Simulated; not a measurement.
The francium ion Fr45+, configuration [Kr] 4d6 (the NIST ground configuration).

All-electron calculation, scalar-relativistic Kohn-Sham, r2SCAN, spin-polarised, spherical densities, finite nucleus; open shells are filled with parallel spins first (spin-orbit coupling, left out, can overturn this in heavy ions); meta-GGA in the generalised Kohn-Sham scheme; Fermi nuclear charge, rms radius 5.6951 fm. Program: a radial shooting solver on a logarithmic mesh with Libxc functionals.

Energy parts (eV):
| part | energy |
|---|---|
| total | -623305.37 |
| kinetic | 722447.76 |
| electron-nucleus | -1471945.30 |
| Hartree | 135486.53 |
| exchange-correlation | -9294.35 |

Orbitals (lengths in bohr, moments of r in powers of bohr; r(max) is where P^2 peaks):
[
 {"orbital": "1s up", "occ.": "1", "eigenvalue (eV)": "-103557.6", "r(max)": "0.008953", "<1/r>": "111.3", "<r>": "0.01480", "<r^4>": "2.627e-07"},
 {"orbital": "1s down", "occ.": "1", "eigenvalue (eV)": "-103557.6", "r(max)": "0.008953", "<1/r>": "111.3", "<r>": "0.01480", "<r^4>": "2.627e-07"},
 {"orbital": "2s up", "occ.": "1", "eigenvalue (eV)": "-20723.59", "r(max)": "0.05251", "<1/r>": "26.23", "<r>": "0.06220", "<r^4>": "0.00003687"},
 {"orbital": "2s down", "occ.": "1", "eigenvalue (eV)": "-20715.47", "r(max)": "0.05251", "<1/r>": "26.23", "<r>": "0.06219", "<r^4>": "0.00003685"},
 {"orbital": "2p up", "occ.": "3", "eigenvalue (eV)": "-17850.80", "r(max)": "0.04426", "<1/r>": "22.51", "<r>": "0.05718", "<r^4>": "0.00003192"},
 {"orbital": "2p down", "occ.": "3", "eigenvalue (eV)": "-17844.14", "r(max)": "0.04425", "<1/r>": "22.51", "<r>": "0.05717", "<r^4>": "0.00003190"},
 {"orbital": "3s up", "occ.": "1", "eigenvalue (eV)": "-6680.744", "r(max)": "0.1476", "<1/r>": "9.810", "<r>": "0.1590", "<r^4>": "0.001254"},
 {"orbital": "3s down", "occ.": "1", "eigenvalue (eV)": "-6678.971", "r(max)": "0.1476", "<1/r>": "9.808", "<r>": "0.1590", "<r^4>": "0.001250"},
 {"orbital": "3p up", "occ.": "3", "eigenvalue (eV)": "-5864.309", "r(max)": "0.1488", "<1/r>": "8.750", "<r>": "0.1615", "<r^4>": "0.001421"},
 {"orbital": "3p down", "occ.": "3", "eigenvalue (eV)": "-5861.852", "r(max)": "0.1488", "<1/r>": "8.750", "<r>": "0.1615", "<r^4>": "0.001415"},
 {"orbital": "3d up", "occ.": "5", "eigenvalue (eV)": "-5109.096", "r(max)": "0.1213", "<1/r>": "8.153", "<r>": "0.1463", "<r^4>": "0.001070"},
 {"orbital": "3d down", "occ.": "5", "eigenvalue (eV)": "-5103.429", "r(max)": "0.1215", "<1/r>": "8.150", "<r>": "0.1463", "<r^4>": "0.001068"},
 {"orbital": "4s up", "occ.": "1", "eigenvalue (eV)": "-2979.505", "r(max)": "0.3175", "<1/r>": "4.620", "<r>": "0.3245", "<r^4>": "0.01948"},
 {"orbital": "4s down", "occ.": "1", "eigenvalue (eV)": "-2962.109", "r(max)": "0.3174", "<1/r>": "4.614", "<r>": "0.3248", "<r^4>": "0.01958"},
 {"orbital": "4p up", "occ.": "3", "eigenvalue (eV)": "-2682.862", "r(max)": "0.3316", "<1/r>": "4.215", "<r>": "0.3386", "<r^4>": "0.02366"},
 {"orbital": "4p down", "occ.": "3", "eigenvalue (eV)": "-2665.828", "r(max)": "0.3317", "<1/r>": "4.207", "<r>": "0.3390", "<r^4>": "0.02381"},
 {"orbital": "4d up", "occ.": "5", "eigenvalue (eV)": "-2381.873", "r(max)": "0.3269", "<1/r>": "3.924", "<r>": "0.3379", "<r^4>": "0.02480"},
 {"orbital": "4d down", "occ.": "1", "eigenvalue (eV)": "-2364.607", "r(max)": "0.3269", "<1/r>": "3.921", "<r>": "0.3383", "<r^4>": "0.02498"}
]

The highest occupied level is 4d down at -2364.6 eV. The electron density at the nucleus is 4.457e+06 e/bohr^3 (large components only). For comparison, the ionisation energy in NIST's Atomic Spectra Database is 2384 eV (theoretical). In exact Kohn-Sham theory the highest level is minus the ionisation energy, but local and semilocal functionals leave it too shallow, through self-interaction and a potential that decays too fast; potentials with the right tail come closer.

Time and hardware: the calculation behind this took 0.16 s of wall time on one thread (processor not recorded).
